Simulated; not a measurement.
`[CH3][SnH]([CH3])[SiH3]` + `F[CH2][AlH2]` → `C[CH](F)[AlH2]` + `[CH3][SnH2][SiH3]`  (formal exchange of groups at a C–Sn bond)

Gas-phase electronic energies from the program, PBE0-D4/def2-TZVP geometries. CCSD(T)/CBS is the MP2 limit (def2-TZVPP, def2-QZVPP) plus CCSD(T) − MP2 in def2-TZVPP, frozen cores. Functionals use def2-TZVPP. B3LYP here is the variant with VWN-RPA as its local correlation; programs differ in this. Elements past krypton have def2 core potentials. For Sn outer-core shells are correlated without core-valence functions, which leaves a few kJ/mol of doubt a bond.

| level | ΔE (eV) |
| --- | --- |
| B3LYP | 0.17 |
| HF/def2-TZVPP | 0.12 |

What does CCSD(T)/CBS give? (An estimate is asked.)

The program gave: +0.24 eV. The listed levels differ from it by -0.07, -0.12 eV.

Largest T1 diagnostic among the species: 0.012.

In def2-TZVPP, CCSD(T) changes the Hartree–Fock value by +0.08 eV (the triples alone add +0.01 eV) and MP2 changes it by +0.14 eV.

CCSD(T)/CBS has its own doubt, a few kJ/mol and more with outer-core shells, so smaller differences from it don't rank the levels.

Wall times of runs on species here: PBE0-D4/def2-TZVP vibrational analysis (3 runs), 45 s to 2.4 min each. They ran on 2 to 4 threads of Arm Neoverse V1 (where recorded). Some shared hosts; development build.
